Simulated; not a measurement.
`[CH3][Al]([OH])[SiH2]O` + `[GaH2][SeH]` → `[CH3][Al]([OH])[Se][GaH2]` + silanol  (cleavage of the Al–Si bond)

Isolated molecules relaxed with PBE0-D4/def2-TZVP; ΔE leaves out vibrations. CCSD(T)/CBS is the MP2 limit (def2-TZVPP, def2-QZVPP) plus CCSD(T) − MP2 in def2-TZVPP, frozen cores. Functionals use def2-TZVPP. For Ga, Se outer-core shells are correlated without core-valence functions, which leaves a few kJ/mol of doubt a bond. Scalar relativity is left out up to krypton. Each species was taken in one conformer, which may not be the lowest. Close contacts that the SMILES don't draw, and that count in the energies: Ga···O 2.10 Å in `[CH3][Al]([OH])[Se][GaH2]`.

`[CH3][Al]([OH])[SiH2]O`:

Z-matrix (Å, degrees):
```
C
Al 1 1.946
H 1 1.094 2 110.7
H 1 1.093 2 112.9 3 121.4
H 1 1.095 2 110.4 3 -118.0
O 2 1.705 1 116.3 3 52.8
Si 2 2.475 1 126.9 3 -127.7
H 6 0.956 2 122.4 1 -176.0
O 7 1.667 2 112.6 1 -171.5
H 7 1.491 2 111.5 1 71.5
H 7 1.499 2 111.8 1 -46.9
H 9 0.958 7 116.6 2 67.9
```

`[GaH2][SeH]`:

```xyz
5

Ga   -0.708   -0.029   -0.152
Se    1.568    0.089   -0.596
H    -1.171   -0.092    1.336
H    -1.629   -0.038   -1.411
H     1.940    0.069    0.824
```

`[CH3][Al]([OH])[Se][GaH2]`:

```xyz
11

C     1.988   -0.880    0.892
Al    0.177   -0.500    0.326
O    -0.176    0.963   -0.590
Se   -1.887   -1.395    0.448
Ga   -2.247    0.674   -0.823
H     2.385   -0.072    1.514
H     2.655   -0.987    0.031
H     2.035   -1.804    1.471
H     0.361    1.687   -0.908
H    -2.875    1.846    0.007
H    -2.416    0.469   -2.367
```

`O[SiH3]`:

Z-matrix (Å, degrees):
```
Si
O 1 1.648
H 1 1.489 2 111.7
H 1 1.489 2 111.7 3 120.9
H 1 1.481 2 105.9 3 -119.6
H 2 0.957 1 117.9 3 -60.5
```

```tsv
level	ΔE (eV)
PBE0	-1.64
CCSD/def2-TZVPP	-1.81
```

Q: What does CCSD(T)/CBS give? (An estimate is asked.)

A: Computed: -1.81 eV. The listed levels differ from it by 0.17, 0.00 eV.

Largest T1 diagnostic among the species: 0.012.

The D4 term adds −0.09 eV with B3LYP and −0.04 eV with PBE0; it sums over pairs of atoms, weighted by their polarisabilities, and B3LYP, whose exchange is more repulsive, gets the larger term. From PBE to PBE0 (25 % exact exchange), in def2-TZVPP and without D4, ΔE moves by −0.16 eV.

B3LYP here is the variant with VWN-RPA as its local correlation; programs differ in this.

CCSD(T)/CBS has its own doubt, a few kJ/mol and more with outer-core shells, so smaller differences from it don't rank the levels.

Wall times of runs on species here (5 to 12 atoms): PBE0-D4/def2-TZVPP single point (4 runs), 1 to 7 s each on 2 to 4 threads, plus one NVIDIA H100 GPU for one of the runs; MP2/def2-QZVPP single point (4 runs), 4.3 to 24 s each on 2 to 4 threads, plus one NVIDIA H100 GPU for one of the runs; CCSD(T)/def2-TZVPP single point (4 runs), 5.5 s to 2.3 min each on 2 to 4 threads, plus one NVIDIA H100 GPU for one of the runs; PBE0-D4/def2-TZVP relaxation (4 runs), 6 to 58 s each on 2 to 4 threads, plus one NVIDIA H100 GPU for one of the runs; PBE0-D4/def2-TZVP vibrational analysis (3 runs), 22 s to 3.2 min each on 2 threads, plus one NVIDIA H100 GPU for one of the runs. They ran on AMD EPYC 7R13 or Intel Xeon Platinum 8375C (where recorded). Some hosts and some GPUs were shared, and the program was a development build.
